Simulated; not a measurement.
Valence configurations of the thorium ion Th2+ (all share [Rn]). Method: Dirac Kohn-Sham, BLYP, spin-unpolarised, spherical densities, finite nucleus; open shells fill j = l - 1/2 first; Fermi nuclear charge, rms radius 5.7848 fm; computed with a radial shooting solver on a logarithmic mesh with Libxc functionals. Energies are relative to 5f1 6d1; eigenvalues in eV.

valence          E (eV)  e(5f5/2)  e(6d3/2)  e(7p1/2)  e(7s1/2)
5f1 7s1          -0.262   -15.043         -         -   -15.057
5f1 6d0.5 7s0.5  -0.168   -14.288   -14.426         -   -14.690
5f1 6d1           0.000   -13.555   -13.917         -         -
5f1.5 6d0.5       0.375   -12.279   -13.399         -         -
6d2               0.500         -   -15.017         -         -
5f2               1.103   -11.140         -         -         -
5f1 6d0.5 7p0.5   1.650   -14.698   -14.752   -11.301         -
5f0.5 6d1 7p0.5   1.838   -16.127   -15.309   -11.527         -
5f1 7p1           3.457   -15.858         -   -11.806         -
6d1 7p1           4.636         -   -16.739   -12.249         -

NIST lists [Rn] 5f1 6d1 as the ground configuration; this level of theory puts 5f1 7s1 lower, by 0.262 eV. The energies are those of spherical spin-averaged densities, not of single terms.

Time and hardware: 10 timed runs behind this took 0.13 to 0.16 s of wall time each (median 0.15 s), on one thread (processor not recorded).
